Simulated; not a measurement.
Consider the substitution at a C–C bond: `C[CH2][AlH][OH]` + H₂Se → `[OH][AlH][CH2][SeH]` + CH₄.

Gas-phase electronic energies from the program, PBE0-D4/def2-TZVP geometries. CCSD(T)/CBS adds triple-zeta CCSD(T) − MP2 to the extrapolated MP2 energy (def2 sets, frozen cores). This one scheme is used for every species. Functionals use def2-TZVPP. B3LYP here is the variant with VWN-RPA as its local correlation; programs differ in this. For Se outer-core shells are correlated without core-valence functions, which leaves a few kJ/mol of doubt a bond. Scalar relativity is left out up to krypton. Each species was taken in one conformer, which may not be the lowest. Close contacts that the SMILES don't draw, and that count in the energies: Se···Al 2.72 Å in `[OH][AlH][CH2][SeH]`.

CCSD(T)/CBS gives -0.35 eV.

Task: Another level gave -0.34 eV. Which?
A. HF/def2-TZVPP
B. BLYP-D4/def2-TZVPP
C. B3LYP/def2-TZVPP
D. MP2/def2-TZVPP

Result: B. BLYP-D4 -0.34, B3LYP -0.28, HF/def2-TZVPP -0.20, MP2/def2-TZVPP -0.39 eV.

Largest T1 diagnostic among the species: 0.011.

Leaving LDA and LC-ωPBE aside and taking each functional with its dispersion term where it has one, the values, not all of them listed here, spread over 0.14 eV, from r2SCAN-D4 to CAM-B3LYP-D4. LDA lies +0.04 eV from PBE without D4. At CCSD(T), def2-SVP lies +0.18 eV from the extrapolated value and def2-TZVPP +0.01 eV. The D4 term adds −0.04 eV with B3LYP and −0.02 eV with PBE0; it sums over pairs of atoms, weighted by their polarisabilities, and B3LYP, whose exchange is more repulsive, gets the larger term.

CCSD(T)/CBS has its own doubt, a few kJ/mol and more with outer-core shells, so smaller differences from it don't rank the levels.

Wall-clock times of runs on species here (3 to 11 atoms): BLYP-D4/def2-TZVPP single point (4 runs), 0.25 to 2.1 s each; CCSD(T)/def2-SVP single point (4 runs), 0.2 to 4.6 s each; B3LYP-D4/def2-TZVPP single point (4 runs), 0.4 to 4.1 s each; PBE0-D4/def2-TZVP vibrational analysis (4 runs), 1.7 s to 2 min each. They ran on 2 to 4 threads of AMD EPYC 7R13 or Arm Neoverse V1 (where recorded). Some hosts were shared, and the program was a development build.
